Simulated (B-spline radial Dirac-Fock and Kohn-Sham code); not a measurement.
X-ray scattering factor of Cm²⁺

System: Cm²⁺, 1s2 2s2 2p6 3s2 3p6 3d10 4s2 4p6 4d10 4f14 5s2 5p6 5d10 5f8 6s2 6p6.

Method: Dirac-Fock orbitals of the configuration average with a finite nucleus. Computed with a radial finite-basis atomic code. f₀ is the Fourier transform of the spherical electron density, S the Waller-Hartree incoherent function, and s = sin θ/λ. The electron scattering factor follows from the Mott-Bethe formula f_e = 0.023934 Å⁻¹·(Z − f₀)/s².

| s (Å⁻¹) | f₀ | S | f_e (Å) |
| --- | --- | --- | --- |
| 0 | 94.000 | 0.000 | – |
| 0.04 | 93.358 | 0.728 | 39.521 |
| 0.05 | 93.004 | 1.118 | 28.687 |
| 0.06 | 92.577 | 1.577 | 22.760 |
| 0.08 | 91.521 | 2.663 | 16.752 |
| 0.1 | 90.224 | 3.907 | 13.825 |
| 0.13 | 87.913 | 5.910 | 11.453 |
| 0.16 | 85.286 | 7.917 | 10.016 |
| 0.21 | 80.558 | 11.052 | 8.381 |
| 0.27 | 74.873 | 14.479 | 6.936 |
| 0.34 | 68.792 | 18.209 | 5.633 |
| 0.44 | 61.469 | 23.044 | 4.269 |
| 0.57 | 53.904 | 28.487 | 3.101 |
| 0.72 | 46.989 | 34.050 | 2.263 |
| 0.93 | 39.499 | 40.851 | 1.564 |
| 1.19 | 32.562 | 47.789 | 1.072 |
| 1.52 | 25.829 | 54.216 | 0.727 |
| 1.95 | 19.524 | 60.419 | 0.481 |
| 2.5 | 15.045 | 66.926 | 0.310 |
| 3.2 | 12.174 | 73.327 | 0.196 |
| 4.1 | 9.245 | 78.638 | 0.124 |
| 5.25 | 6.480 | 82.803 | 0.078 |
| 6.73 | 4.885 | 86.207 | 0.048 |

f₀ starts at the number of electrons, 94, and has fallen to half at s ≈ 0.72 Å⁻¹. The sum of ⟨r²⟩ over the electrons is 55.10 bohr². For an ion f_e diverges as s goes to zero, because of the net charge.
